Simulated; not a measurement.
At68+, 17 electrons, occupied as [Ne] 3s2 3p5. Calculated with a radial shooting solver on a logarithmic mesh with Libxc functionals: Dirac Kohn-Sham, LB94 model potential, spin-unpolarised, spherical densities, finite nucleus; open shells fill j = l - 1/2 first; Fermi nuclear charge, rms radius 5.5391 fm.

Normalised radial functions P(r) = r R(r) (large component), r in bohr:

r,1s1/2,3p3/2
0.001936,3.6633,0.0335
0.002403,4.1728,0.0494
0.002982,4.7077,0.0727
0.003701,5.2488,0.1062
0.004557,5.7484,0.1520
0.005656,6.2066,0.2184
0.007019,6.5531,0.3102
0.008711,6.7300,0.4340
0.01081,6.6784,0.5959
0.01342,6.3509,0.7990
0.01665,5.7291,1.0391
0.02067,4.8412,1.2987
0.02565,3.7728,1.5399
0.03158,2.7002,1.6948
0.0392,1.6903,1.6877
0.04865,0.9087,1.4095
0.06038,0.4046,0.7861
0.07494,0.1426,-0.1684
0.093,0.0376,-1.2919
0.1154,0.0069,-2.2734
0.1433,0.0008,-2.7639
0.1778,0.0001,-2.5788
0.2189,0.0000,-1.8908
0.2717,0.0000,-1.0357
0.3372,0.0000,-0.4064
0.4185,0.0000,-0.1067
0.5194,0.0000,-0.0172

1s1/2: eigenvalue -101721 eV, 0 radial nodes, <r> = 0.0153 bohr, 90 % of the charge inside 0.0281 bohr. 3p3/2: eigenvalue -8179.9 eV, 1 radial node at r = 0.0724 bohr, <r> = 0.159 bohr, 90 % of the charge inside 0.236 bohr.

Time and hardware: the run behind this took 0.1 s of wall time on one thread (processor not recorded).
